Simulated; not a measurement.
C3H11Si3, charge +1, singlet, at a GFN2-xTB geometry (a state made from the parent by changing its charge). Base run: the program with HF/STO-3G.

Here is a job for the program.
Input:
```yaml
crystal:
  periodic: [false, false, false]
  atoms:
    - {symbol: C, position_ang: [1.62216522, -0.45922490, -0.84338670]}
    - {symbol: Si, position_ang: [0.38337537, -1.73916323, -0.31350314]}
    - {symbol: C, position_ang: [-1.39476091, -1.20510418, -0.39493616]}
    - {symbol: Si, position_ang: [-1.70957620, 0.42269355, 0.65805185]}
    - {symbol: C, position_ang: [-0.40501302, 1.68179612, 0.07252196]}
    - {symbol: Si, position_ang: [1.43455159, 1.20002109, 0.19069345]}
    - {symbol: H, position_ang: [1.48411146, -0.19569501, -1.89219992]}
    - {symbol: H, position_ang: [2.65054294, -0.80756342, -0.74599574]}
    - {symbol: H, position_ang: [0.78599762, -2.98280475, 0.32664587]}
    - {symbol: H, position_ang: [-1.68606132, -0.97946169, -1.42097005]}
    - {symbol: H, position_ang: [-2.07939048, -1.97695212, -0.04291549]}
    - {symbol: H, position_ang: [-1.48520936, 0.03871938, 2.05370406]}
    - {symbol: H, position_ang: [-3.08123531, 0.84201252, 0.38307377]}
    - {symbol: H, position_ang: [-0.62797222, 1.96414769, -0.95780627]}
    - {symbol: H, position_ang: [-0.54359001, 2.59192526, 0.65401293]}
    - {symbol: H, position_ang: [1.80297095, 0.85166124, 1.56493299]}
    - {symbol: H, position_ang: [2.32857740, 2.17948881, -0.42106704]}
basis:
  gaussian:
    orbitals: STO-3G
hamiltonian:
  xc: hf
total_charge: 1
```

Variants of this job, named by their change:

```csv
change,E (Eh)
base,-975.34701
functional = pbe; dispersion = d3bjatm,-977.16662
functional = b3lyp5,-977.55897
functional = PBE-QIDH,-976.90741
functional = r2scan,-977.67643
functional = B2PLYP,-977.16105
functional = b3lyp; dispersion = d4,-977.85151
functional = pbe; dispersion = d3bj,-977.16667
functional = cam_b3lyp,-977.66587
functional = b3lyp; dispersion = d3bjatm,-977.85793
functional = B2GP-PLYP,-976.99123
functional = B97M-V,-977.73522
functional = pbe; dispersion = d4,-977.16523
```

Totals shift with the method and basis; they matter in differences.
